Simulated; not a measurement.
Molecule: C$_{3}$H$_{11}$GeN, charge 0, multiplicity 1. SMILES: CC[N](C)[GeH3]

Atoms: C1, C2, N3, C4, Ge5, H6, H7, H8, H9, H10, H11, H12, H13, H14, H15, H16. Bonds: C1-C2, C1-H6, C1-H7, C1-H8, C2-N3, C2-H9, C2-H10, N3-C4, N3-Ge5, C4-H11, C4-H12, C4-H13, Ge5-H14, Ge5-H15, Ge5-H16.

Optimised bond lengths (Å) and angles (degrees) at several levels: HF/def2-TZVP with the program; SVWN5/def2-TZVP with the program; PBE/def2-TZVP with the program; r2SCAN/def2-TZVP with the program; B3LYP-D3(BJ)/def2-TZVP with the program; PBE0/def2-TZVP with the program; wB97X-V/def2-TZVP with the program.

```tsv
coordinate	HF/def2-TZVP	SVWN5/def2-TZVP	PBE/def2-TZVP	r2SCAN/def2-TZVP	B3LYP-D3(BJ)/def2-TZVP	PBE0/def2-TZVP	wB97X-V/def2-TZVP
C1-C2	1.521	___	1.524	1.518	1.521	1.515	1.522
C1-H6	1.084	___	1.099	1.092	1.091	1.092	1.093
C1-H7	1.085	___	1.100	1.094	1.092	1.094	1.095
C2-N3	1.451	___	1.463	1.459	1.458	1.450	1.458
C2-H9	1.087	___	1.106	1.099	1.097	1.099	1.099
C2-H10	1.094	___	1.114	1.107	1.104	1.106	1.106
N3-C4	1.448	___	1.459	1.456	1.455	1.447	1.455
N3-Ge5	1.837	___	1.870	1.853	1.858	1.847	1.845
C2-C1-H6	109.6	___	110.0	110.0	110.0	110.0	110.0
C2-C1-H7	112.3	___	112.2	112.0	112.1	112.2	112.1
C2-C1-H8	110.9	110.7	110.8	110.7	110.7	110.8	110.6
H6-C1-H7	107.2	107.2	107.2	107.3	107.3	107.2	107.3
H6-C1-H8	108.4	108.5	108.4	108.5	108.5	108.4	108.6
```

Q: Complete the blanks.

A: 
- C1-C2, SVWN5/def2-TZVP: 1.502
- C1-H6, SVWN5/def2-TZVP: 1.101
- C1-H7, SVWN5/def2-TZVP: 1.104
- C2-N3, SVWN5/def2-TZVP: 1.437
- C2-H9, SVWN5/def2-TZVP: 1.111
- C2-H10, SVWN5/def2-TZVP: 1.119
- N3-C4, SVWN5/def2-TZVP: 1.434
- N3-Ge5, SVWN5/def2-TZVP: 1.838
- C2-C1-H6, SVWN5/def2-TZVP: 110.7
- C2-C1-H7, SVWN5/def2-TZVP: 111.8
